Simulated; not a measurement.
HGa, SMILES `[GaH]` (charge 0, multiplicity 1).

Cartesian coordinates (Å):
SMILES: [GaH]
```xyz
2

Ga     0.8445     0.0000     0.0000
H     -0.8445     0.0000     0.0000
```
Charge 0, multiplicity 1.

**Question.** Give the natural occupations of the active orbitals, the CASSCF energy and the corrected energy for frozen-core SC-NEVPT2@CASSCF(2e,2o)/cc-pVTZ // B3LYP-D3(BJ)/def2-TZVP.

**Answer.** 
```yaml
natural_occupations: 1.93, 0.07
CASSCF energy: -1923.8529 Ha
corrected_energy: -1923.9709 Ha
```
